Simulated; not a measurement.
trans-[Co(NCS)2(acac)2]- (C₁₂H₁₄CoN₂O₄S₂⁻): single points at one geometry.

```yaml
crystal:
  periodic: [false, false, false]
  atoms:
    - {symbol: C, position_ang: [-0.012015, -0.036001, 3.073265]}
    - {symbol: C, position_ang: [0.000621, 0.022553, -3.067101]}
    - {symbol: C, position_ang: [2.685193, 0.872885, -0.002387]}
    - {symbol: C, position_ang: [4.157420, 0.511424, 0.005976]}
    - {symbol: C, position_ang: [2.297352, 2.230291, -0.004407]}
    - {symbol: C, position_ang: [0.952053, 2.658195, -0.009162]}
    - {symbol: C, position_ang: [0.634257, 4.140418, -0.020142]}
    - {symbol: C, position_ang: [-2.682736, -0.870105, 0.004204]}
    - {symbol: C, position_ang: [-4.154835, -0.508240, 0.004947]}
    - {symbol: C, position_ang: [-2.295042, -2.227504, 0.001969]}
    - {symbol: C, position_ang: [-0.949759, -2.655346, 0.009429]}
    - {symbol: C, position_ang: [-0.631697, -4.137501, 0.004107]}
    - {symbol: Co, position_ang: [0.001120, 0.001334, 0.003420]}
    - {symbol: N, position_ang: [0.007482, 0.012006, 1.882539]}
    - {symbol: N, position_ang: [-0.005070, -0.009264, -1.875709]}
    - {symbol: O, position_ang: [1.904985, -0.133561, -0.001905]}
    - {symbol: O, position_ang: [-0.077003, 1.908068, -0.008681]}
    - {symbol: O, position_ang: [-1.902269, 0.136199, 0.008971]}
    - {symbol: O, position_ang: [0.079206, -1.905025, 0.014800]}
    - {symbol: S, position_ang: [-0.033273, -0.088150, 4.701333]}
    - {symbol: S, position_ang: [0.006117, 0.055814, -4.695810]}
    - {symbol: H, position_ang: [4.811789, 1.402690, -0.013926]}
    - {symbol: H, position_ang: [4.379721, -0.088745, 0.911910]}
    - {symbol: H, position_ang: [4.379624, -0.130408, -0.870601]}
    - {symbol: H, position_ang: [3.085116, 2.995018, -0.004966]}
    - {symbol: H, position_ang: [1.544613, 4.768185, -0.009754]}
    - {symbol: H, position_ang: [0.006549, 4.384704, 0.860865]}
    - {symbol: H, position_ang: [0.033430, 4.377090, -0.921904]}
    - {symbol: H, position_ang: [-4.809356, -1.399591, -0.000235]}
    - {symbol: H, position_ang: [-4.377859, 0.108246, 0.899519]}
    - {symbol: H, position_ang: [-4.376011, 0.117660, -0.883488]}
    - {symbol: H, position_ang: [-3.082804, -2.992210, -0.002352]}
    - {symbol: H, position_ang: [-1.541905, -4.765315, 0.021608]}
    - {symbol: H, position_ang: [0.000282, -4.377227, 0.883191]}
    - {symbol: H, position_ang: [-0.035263, -4.378579, -0.899511]}
basis:
  gaussian: {orbitals: def2-SVP, initial_orbitals: start.molden}
total_charge: -1
correlation: {method: mp2}
scf: {omitted_lower_state_checks: [starts]}
output: {orbitals: {seedname: orbitals}}
```

The file start.molden holds the orbitals of an earlier run on this structure, at another level or in another basis.

```sh
$ dft run in.yaml --threads 2 --pin off --events-out ev --progress --plain --max-ram 20480MiB --backend cuda --devices 0, --max-vram 18GiB
```

It prints (some lines left out):

```
Functional definition: HF
3937 factors; integrals over basis functions are off by at most 1.4e-3 eV
mean field evaluation 1: about -82889.4652 eV, gradient 4.8e1 eV
mean field evaluation 2: about -82895.1849 eV, gradient 3.9e0 eV
mean field evaluation 4: about -82896.2239 eV, gradient 1.7e0 eV
mean field evaluation 8: about -82896.2318 eV, gradient 2.3e-4 eV
mean field -82896.23179471 eV, -3046.3803293717 hartree, gradient 4.1e-6 eV, S^2 0.000000; 0 other end points of the search recorded, 0 dependent functions left out; unrestricted orbitals would lower it
33 core orbitals not correlated: weight in the atoms' cores, before any rotation towards them, 1.000 or more for the frozen orbitals, at most 0.000 for the correlated occupied ones
reference -82896.23179471 eV, -3046.3803293717 hartree; 63, 63 occupied and 293, 293 virtual orbitals, 3937 factors
second order -89.22991481 eV of doubles, -0.00000000 eV of singles
Total energy: -82985.46170953 eV, -3049.6594682588 hartree
Checks for a lower state left out: starts
```

Run time 6.5 s (2 threads of AMD EPYC 7R13 on a shared host and a share (18 GiB) of an NVIDIA H100 80GB HBM3), peak host memory 1 GiB.

As the first input, with `hamiltonian: {xc: pbe0, dispersion: d4}` and without the key `correlation` (abridged; 6 s):

```
Functional definition: PBE0
mean field -83073.48430436 eV, -3052.8942389550 hartree, gradient 8.3e-5 eV, S^2 0.000000
Total energy: -83074.67626196 eV, -3052.9380425888 hartree
Checks for a lower state left out: starts
```

The first input with `gaussian: {orbitals: def2-TZVP, fitting: {mean_field: def2-universal-jkfit}, initial_orbitals: start.molden}`, `hamiltonian: {xc: {name: wB97X-V}}` and without the key `correlation` (abridged; 15 s):

```
Functional definition: wB97X-V
mean field -83139.09750793 eV, -3055.3054797123 hartree, gradient 1.7e-5 eV, S^2 0.000000
Total energy: -83139.09750386 eV, -3055.3054795624 hartree
Checks for a lower state left out: starts
```

The first input with `hamiltonian: {xc: pbe, dispersion: d4}` and without the key `correlation` (abridged; 4.6 s):

```
Functional definition: PBE
mean field -83072.00071539 eV, -3052.8397180660 hartree, gradient 2.2e-5 eV, S^2 0.000000
Total energy: -83073.35983248 eV, -3052.8896646981 hartree
Checks for a lower state left out: starts
```

As the first input, with `gaussian: {orbitals: STO-3G}`, `hamiltonian: {xc: hf}` and without the key `correlation` (abridged; 3.1 s):

```
Functional definition: HF
mean field evaluation 16: about -81977.7554 eV, gradient 5.0e-4 eV
mean field -81977.75544579 eV, -3012.6269461144 hartree, gradient 2.4e-5 eV, S^2 0.000000
Total energy: -81977.75544579 eV, -3012.6269461144 hartree
Checks for a lower state left out: starts
```

Geometry: PBE-D4/def2-SVP.

Correlated methods freeze 33 core orbitals; core or outer-core shells of Co are correlated, in sets that lack core-valence functions. Single mean-field runs in def2-TZVP are fitted with def2-universal-jkfit. At MP2/def2-SVP the restricted singlet (for correlated methods, its reference) is unstable: a solution with broken spin symmetry lies lower. The restricted singlet is unstable towards broken spin symmetry in Hartree–Fock (as tested in another run); at PBE0-D4/def2-SVP, ωB97X-V/def2-TZVP, PBE-D4/def2-SVP, HF/STO-3G this wasn't settled.
